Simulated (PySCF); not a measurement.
The vertical singlet excitations below were computed for one of the candidates. Level of theory: PySCF, TDDFT PBE0/def2-SVPD, vertical, gas phase, core orbitals frozen in the response. Geometries: GFN2-xTB, one conformer each.

| state | E (eV) | f |
| --- | --- | --- |
| S1 | 6.69 | 0.0035 |
| S2 | 6.77 | 0.014 |
| S3 | 6.81 | 0.0023 |
| S4 | 6.97 | 0.0007 |
| S5 | 7.28 | 0.0000 |
| S6 | 7.46 | 0.0063 |

Orbital energies (eV): HOMO-3 -9.53, HOMO-2 -9.36, HOMO-1 -9.25, HOMO -9.19, LUMO -1.04, LUMO+1 -0.17, LUMO+2 0.11.

Question: Which candidate is it?
A. `F/C=C1\CCC(=S)C1`
B. `FC(F)(F)[C@@H](Cl)C(Cl)Cl`
C. `O=C(O)CCC(F)F`

Answer: B. Its S1, at 6.69 eV, is the highest among the candidates; the nearest of the others has S1 at 5.95 eV. S1 is HOMO→LUMO (50%), HOMO-1→LUMO (44%). Löwdin shares by element: HOMO chlorine 93%; LUMO chlorine 61%, carbon 17% or more (atoms not listed hold the other 22%). At the same level the other candidates give, for their lowest levels:
- `O=C(O)CCC(F)F`: 5.95 eV (f 0.000); 7.55 eV (f 0.054); 8.14 eV (f 0.008); 8.30 eV (f 0.007); 8.61 eV (f 0.003); T1 5.41 eV; HOMO -8.57, LUMO -0.30 eV
- `F/C=C1\CCC(=S)C1`: 2.47 eV (f 0.000); 4.12 eV (f 0.002); 5.49 eV (f 0.156); 5.54 eV (f 0.087); 5.88 eV (f 0.034); T1 2.02 eV; HOMO -6.47, LUMO -2.25 eV

Shape of the structure used: `[F:1][C:2]([F:3])([F:4])[C@@H:5]([Cl:6])[CH:7]([Cl:8])[Cl:9]`: F1–C2–C5–Cl6 -173°, C2–C5–C7–Cl8 -67°.
Triplets come from the Tamm–Dancoff approximation.

Timing: 3 timed runs behind this (TDDFT PBE0/def2-SVPD; inputs of 11 to 15 atoms) took 21 to 76 s of wall time each, on one thread of AMD EPYC 9R45 or Arm Neoverse V2 (where recorded). Some hosts were shared, so the times are rough.
